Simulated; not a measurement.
Reactions of `CC(F)S`.

Isolated molecules relaxed with PBE0-D4/def2-TZVP; ΔE leaves out vibrations. CBS: MP2 limit from def2 TZ/QZ plus the TZ coupled-cluster correction, frozen cores. This one scheme is used for every species. Functionals use def2-TZVPP. def2 core potentials past Kr. For I, Sb, Se, Te outer-core shells are correlated without core-valence functions, which leaves a few kJ/mol of doubt a bond. Scalar relativity is left out up to krypton. Each species was taken in one conformer, which may not be the lowest.

```tsv
reaction	PBE-D4 (kcal/mol)	HF/CBS(def2) (kcal/mol)	PBE0-D4 (kcal/mol)	B2PLYP (kcal/mol)
`CC(F)S` + HCl → `CC(F)Cl` + H₂S	1.4	-0.2	1.4	1.0
`CC(F)S` + H₂Se → `FC(S)[SeH]` + CH₄	3.5	8.8	5.2	4.9
`CC(F)S` + HI → `CI` + `FCS`	4.8	4.4	5.4	4.4
`CC(F)S` + `[CH3][SbH][OH]` → `[CH3][Sb]([CH3])[OH]` + `FCS`	-3.7	-2.5	-3.3	-3.9
`CC(F)S` + `C#CO` → `C#COC(C)F` + H₂S	1.4	-3.1	0.7	-0.2
`CC(F)S` + `N[SiH3]` → `CC(S)N[SiH3]` + H–F	-2.1	3.0	-2.7	-0.5
`CC(F)S` + H₂ → `CCS` + H–F	-18.4	-22.5	-20.7	-20.6
`CC(F)S` + H₂Te → `FC(S)[TeH]` + CH₄	2.6	8.9	4.6	4.2
```

Q: Give the CCSD(T)/CBS values in the same order. (An estimate is asked.)

A: The calculation gave: 1.7, 5.2, 4.6, -4.8, 0.4, -4.1, -22.2, 3.5 kcal/mol.

Largest T1 diagnostic: 0.013, for `[CH3][SbH][OH]`.

Wall-clock times of runs on species here (2 to 14 atoms): PBE0-D4/def2-TZVPP single point (21 runs), 0.05 to 7 s each; PBE0-D4/def2-TZVP vibrational analysis (18 runs), 0.15 s to 4.3 min each. They ran on 2 to 4 threads of various AMD EPYC, Arm Neoverse and Intel Xeon processors (where recorded). Some hosts were shared with other jobs. The program was a development build.
